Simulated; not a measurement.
Results of a calculation; reference values are marked as such.
All-electron atom: Th19+ in [Xe] 4f14 5d3.

Code: a radial shooting solver on a logarithmic mesh with Libxc functionals. Model: scalar-relativistic Kohn-Sham, SCAN, spin-polarised, spherical densities, finite nucleus; open shells are filled with parallel spins first (spin-orbit coupling, left out, can overturn this in heavy ions); meta-GGA in the generalised Kohn-Sham scheme; Fermi nuclear charge, rms radius 5.7848 fm.

Energy parts (hartree):
total: -26313.6913
kinetic: 30659.7322
electron-nucleus: -65309.7409
Hartree: 8776.3229
exchange-correlation: -440.0056

Orbitals (lengths in bohr, moments of r in powers of bohr; r(max) is where P^2 peaks):
orbital  occ.  eigenvalue (hartree)      <r>    r(max)  <1/r>
1s up       1             -4058.366  0.01410  0.008451  117.9
1s down     1             -4058.364  0.01410  0.008451  117.9
2s up       1             -765.8779  0.05920   0.04992  27.81
2s down     1             -765.8580  0.05920   0.04992  27.81
2p up       3             -643.5665  0.05485   0.04242  23.49
2p down     3             -643.5459  0.05485   0.04242  23.49
3s up       1             -203.2908   0.1526    0.1410  10.28
3s down     1             -203.2816   0.1526    0.1410  10.28
3p up       3             -168.9752   0.1563    0.1432  9.056
3p down     3             -168.9633   0.1563    0.1432  9.056
3d up       5             -138.0695   0.1422    0.1172  8.415
3d down     5             -138.0490   0.1422    0.1172  8.415
4s up       1             -61.93849   0.3308    0.3145  4.481
4s down     1             -61.90416   0.3308    0.3146  4.479
4p up       3             -50.63478   0.3548    0.3346  3.973
4p down     3             -50.60248   0.3547    0.3347  3.973
4d up       5             -38.85212   0.3682    0.3378  3.593
4d down     5             -38.81231   0.3679    0.3379  3.594
4f up       7             -26.29416   0.3651    0.2948  3.253
4f down     7             -26.24976   0.3645    0.2948  3.257
5s up       1             -23.93254   0.6752    0.6499  2.065
5s down     1             -23.73679   0.6735    0.6480  2.073
5p up       3             -20.24354   0.7404    0.7126  1.837
5p down     3             -20.02992   0.7385    0.7118  1.843
5d up       3             -16.07137   0.8208    0.7834  1.618

The highest occupied level is 5d up at -437.32 eV. Summed over all electrons, <r^2> = 12.27 bohr^2, which gives a Langevin (diamagnetic) susceptibility term of -9.72 x 10^-6 cm^3/mol. The density falls to 0.001 e/bohr^3 at r = 1.80 bohr. The electron density at the nucleus is 5.725e+06 e/bohr^3 (large components only). The spin density at the nucleus is -38.88 e/bohr^3 (1s -2.80, 2s -3.84, 3s -0.41, 4s 23.45, 5s -55.27).

Empty levels of this run are not shown, since the potential may be unsettled where no density lies.

Run time: the run behind this took 0.35 s (wall time) on one thread (processor not recorded).
